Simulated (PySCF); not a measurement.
C3H9FOSi. Atoms are numbered in the order given.

```xyz
15

C      1.7467    -1.4968    -0.7564
C      0.9869    -0.2149    -1.1289
Si    -0.3081     0.2918     0.1249
C     -1.6529    -0.9596     0.3977
O     -1.0464     1.7245    -0.2805
F      0.4966     0.5037     1.5379
H      1.0663    -2.3604    -0.6756
H      2.2543    -1.3881     0.2151
H      2.5116    -1.7525    -1.5069
H      0.4904    -0.3279    -2.1095
H      1.6960     0.6250    -1.2476
H     -2.1951    -1.1621    -0.5397
H     -2.3789    -0.5902     1.1387
H     -1.2381    -1.9103     0.7678
H     -0.4761     2.4804    -0.4625
```
Charge 0, spin multiplicity 1.

Coordinates come from a B3LYP-D3(BJ)/def2-SVP optimisation. One conformer was computed; it need not be the lowest.

These are PBE/def2-TZVP in PySCF values and carry that method's errors.

ESP charges are fitted to the potential on shells at 1.4 to 2.0 van der Waals radii. Atomic charges (e):

```tsv
atom	Mulliken	Löwdin	ESP fit	meta-Löwdin	IAO
C1	-0.37	-0.33	-0.18	-0.34	-0.42
C2	-0.30	-0.39	-0.15	-0.48	-0.59
Si3	0.64	-0.01	0.89	1.32	1.48
C4	-0.49	-0.43	-0.64	-0.64	-0.77
O5	-0.49	-0.09	-0.69	-0.73	-0.77
F6	-0.30	0.00	-0.35	-0.50	-0.53
H7	0.12	0.12	0.05	0.11	0.14
H8	0.13	0.13	0.05	0.12	0.15
H9	0.12	0.12	0.06	0.12	0.14
H10	0.11	0.15	0.03	0.12	0.15
H11	0.11	0.15	0.03	0.12	0.15
H12	0.13	0.14	0.16	0.14	0.17
H13	0.14	0.14	0.19	0.14	0.17
H14	0.14	0.14	0.15	0.14	0.17
H15	0.31	0.18	0.40	0.35	0.37
```

Problem. Give the Mayer and Wiberg (Löwdin basis) orders of the bonds. (An estimate is asked for; the answer gives what the named calculation found.)

Solution. 
```json
[
 {"bond": "C1–C2", "Mayer": "0.98", "Wiberg": "1.31"},
 {"bond": "C2–Si3", "Mayer": "0.97", "Wiberg": "1.08"},
 {"bond": "Si3–C4", "Mayer": "1.00", "Wiberg": "1.18"},
 {"bond": "Si3–O5", "Mayer": "1.24", "Wiberg": "1.66"},
 {"bond": "Si3–F6", "Mayer": "1.12", "Wiberg": "1.64"},
 {"bond": "C1–H7", "Mayer": "0.97", "Wiberg": "0.91"},
 {"bond": "C1–H8", "Mayer": "0.97", "Wiberg": "0.90"},
 {"bond": "C1–H9", "Mayer": "0.96", "Wiberg": "0.91"},
 {"bond": "C2–H10", "Mayer": "0.93", "Wiberg": "0.84"},
 {"bond": "C2–H11", "Mayer": "0.93", "Wiberg": "0.84"},
 {"bond": "C4–H12", "Mayer": "0.94", "Wiberg": "0.89"},
 {"bond": "C4–H13", "Mayer": "0.94", "Wiberg": "0.89"},
 {"bond": "C4–H14", "Mayer": "0.94", "Wiberg": "0.89"},
 {"bond": "O5–H15", "Mayer": "0.88", "Wiberg": "1.02"}
]
```
